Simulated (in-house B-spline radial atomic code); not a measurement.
RPA and G0W0 for Li²⁺, 1s1, highest spin, as one setting changes: the radius of a hard wall (bohr). Start: PBE. A dash marks a level of low quasi-particle weight. Computed with an all-electron radial atomic-structure program (B-spline basis): all electrons, non-relativistic, point nucleus, each spin shell either full or empty, empty states to l = 9 with an (l + 1/2)⁻⁴ tail; G0W0 by contour deformation at full frequency.

With one electron the exact correlation energy is zero, so what RPA and GW give is self-correlation.

```
radius of a hard wall (bohr)  mean-field level (eV)  G0W0 level (eV)  RPA correlation (Eh)
                           2                -103.27    1s up -121.94              -0.02243
                         2.5                -103.63    1s up -121.96             -0.022466
                           3                      ?                ?                     ?
                         3.5                -103.68    1s up -121.93             -0.022472
                           4                      ?                ?                     ?
                           5                -103.68    1s up -121.93              -0.02247
                           6                -103.68    1s up -121.93              -0.02247
                           8                -103.68    1s up -121.93             -0.022469
                          12                -103.68    1s up -121.93             -0.022469
```

Task: What belongs in the row for 3?

Result: mean-field level (eV): -103.67; G0W0 level (eV): 1s up -121.94; RPA correlation (Eh): -0.022472.

Task: What belongs in the row for 4?

Result: mean-field level (eV): -103.68; G0W0 level (eV): 1s up -121.93; RPA correlation (Eh): -0.022471.

Timing: 9 timed runs behind this took 0.3 to 0.4 s of wall time each (median 0.4 s), on one thread (processor not recorded).
